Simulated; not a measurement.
Task: These are the eigenvalues of the occupied orbitals of an atom or ion with whole-number occupations (eV). Method: scalar-relativistic Kohn-Sham, LDA (Slater exchange, Perdew-Wang correlation), spin-unpolarised, spherical densities, point nucleus; computed with a radial shooting solver on a logarithmic mesh with Libxc functionals.

| orbital | eigenvalue |
|---|---|
| 1s | -184096.0 |
| 2s | -37147.71 |
| 2p | -28075.84 |
| 3s | -9892.690 |
| 3p | -7471.421 |
| 3d | -5984.244 |
| 4s | -2789.043 |
| 4p | -2007.140 |
| 4d | -1441.350 |
| 4f | -907.4616 |
| 5s | -705.5577 |
| 5p | -446.7204 |
| 5d | -242.6184 |
| 6s | -119.8643 |
| 5f | -55.7525 |
| 6p | -52.9553 |
| 7s | -8.3780 |
| 6d | -5.9235 |

Which element is it, and in what charge state? The configuration may be excited.

Result: Z = 110, darmstadtium, charge 0: Ds in [Rn] 5f14 6d9 7s1. The list shows which subshells hold electrons but not how many an open one holds; the 1s level, -6765.4 hartree, gives Z - s = 116.3 by -(Z - s)^2/2, which with screening and relativity narrows Z to a few neighbours, and the depths of the outer levels then fix element, charge and occupations together.

Cost: the run behind this took 0.28 s of wall time on one thread (processor not recorded).
